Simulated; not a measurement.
The structure below was handed to an optimiser as a first guess. H8O3Si3 (intended: SMILES O[SiH2][Si](O)(O)[SiH3]), flat 2D drawing with 0.05 A of noise.

```xyz
14

O     -3.4569     0.6674     0.0533
Si    -1.6660     0.4356     0.0155
Si     0.1568     0.0200    -0.0575
O     -0.1737    -1.8711     0.0850
O      0.5621     1.9180    -0.0487
Si     2.0434    -0.2664     0.0193
H     -4.1500    -0.0181    -0.0075
H     -1.9798    -1.0750     0.0645
H     -1.3192     1.8592    -0.0627
H      0.4918    -2.6368     0.0602
H      1.5098     2.3561    -0.0306
H      1.9717    -1.7757    -0.0456
H      2.5256     1.0589    -0.0199
H      3.4846    -0.6721    -0.0251
```
Charge 0, spin multiplicity 1.

Where does a relaxation with PBE0/def2-TZVP, restricted as run take it?

After 55 energy evaluations the energy has fallen by 358.4 kcal/mol and the intended bonds are there. The end point (C1): minimum.

Final geometry:
```xyz
14

O     -2.6985    -0.2785     1.0620
Si    -1.8568     0.8982     0.2603
Si     0.1110    -0.1002    -0.5558
O     -0.3760    -1.6891    -0.6122
O      0.4358     0.5298    -2.0486
Si     2.0530     0.0552     0.7751
H     -2.5197    -1.1715     0.7570
H     -2.6455     1.4745    -0.8657
H     -1.5802     1.9903     1.2297
H      0.2740    -2.3751    -0.7736
H      1.3157     0.4243    -2.4133
H      3.1545    -0.7462     0.1599
H      2.5216     1.4638     0.8815
H      1.8113    -0.4755     2.1439
```

Another start of this set ends 0.99 kcal/mol lower at this level (same bonds; that end against this one: another conformation, O–Si–Si–Si torsions 134° against 94°; C1). Bonds are judged by distance (1.2 times the sum of covalent radii, 1.32 for bridging hydrogen, 1.5 where pieces are held stiffly; atoms across a flat four-ring of two O, N, S or halogen bridges, and doubly bridged s-block atoms, are not joined).
